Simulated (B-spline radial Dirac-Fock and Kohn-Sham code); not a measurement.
## Elastic scattering of 55.4 keV electrons by neutral protactinium

Method: relativistic (Dirac) partial waves in the static field of the Dirac-Fock atom with Furness-McCarthy exchange, without polarisation or absorption potentials. Computed with a radial finite-basis atomic code.

```
θ (°)  dσ/dΩ (a₀²/sr)  Sherman function
    0            1350             0.000
  0.5             778             0.000
    1             306             0.000
    2            73.6             0.000
    4            11.2             0.000
    8            1.37             0.000
   12           0.379            -0.001
   16           0.154            -0.002
   24          0.0398             0.003
   32          0.0147             0.025
   45         0.00470             0.077
   60         0.00196             0.065
   75         0.00111            -0.073
   90        0.000769            -0.265
  105        0.000606            -0.411
  120        0.000525            -0.460
  135        0.000485            -0.415
  150        0.000465            -0.306
  165        0.000456            -0.160
  180        0.000454             0.000
```

The total elastic cross section is 1.62 a₀², the first transport cross section 0.0161 a₀² and the second, weighted with (3/2) sin²θ, 0.0321 a₀². The mean deflection is ⟨1 − cos θ⟩ = 0.00993, and 0.21 % of the collisions scatter beyond 90°.

Phase shifts modulo π (rad) for κ = −1 to −5: -0.927, 0.763, -0.011, -0.519, -0.883.
